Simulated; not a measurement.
Reactions of C$_{3}$H$_{7}$BO, SMILES `CB1OC1C`.

Program: an electronic-structure code. Geometries: PBE0-D4/def2-TZVP. ΔE: electronic, gas phase. CCSD(T)/CBS is the MP2 limit (def2-TZVPP, def2-QZVPP) plus CCSD(T) − MP2 in def2-TZVPP, frozen cores. This one scheme is used for every species. Functionals use def2-TZVPP. One conformer a species, not always the lowest.

```json
{"reaction": "`CB1OC1C` + `NC(O)O[SiH3]` → `CC1OB1N` + `CC(O)O[SiH3]`", "ωB97M-V (kJ/mol)": "-85", "CCSD/CBS(def2) (kJ/mol)": "-88", "CCSD(T)/CBS(def2) (kJ/mol)": "-86"}
{"reaction": "`CB1OC1C` + `O[Si]([SiH3])(Cl)Cl` → `CO[Si]([SiH3])(Cl)Cl` + `CC1BO1`", "ωB97M-V (kJ/mol)": "106", "CCSD/CBS(def2) (kJ/mol)": "106", "CCSD(T)/CBS(def2) (kJ/mol)": "106"}
{"reaction": "`CB1OC1C` + `NC(N)=O` → `CNC(N)=O` + `CC1BO1`", "ωB97M-V (kJ/mol)": "84", "CCSD/CBS(def2) (kJ/mol)": "83", "CCSD(T)/CBS(def2) (kJ/mol)": "82"}
{"reaction": "`CB1OC1C` + `c1c[nH]cn1` → `CC1BO1` + `Cc1ncc[nH]1`", "ωB97M-V (kJ/mol)": "37", "CCSD/CBS(def2) (kJ/mol)": "36", "CCSD(T)/CBS(def2) (kJ/mol)": "36"}
```

Largest T1 diagnostic: 0.015, for `CC1BO1`.

Wall times of runs on species here (8 to 13 atoms): PBE0-D4/def2-TZVPP single point (11 runs), 1.1 to 19 s each; PBE0-D4/def2-TZVP vibrational analysis (6 runs), 42 s to 3.1 min each. They ran on 2 to 4 threads of various Arm Neoverse and Intel Xeon processors (where recorded). Some hosts were shared with other jobs. The program was a development build.
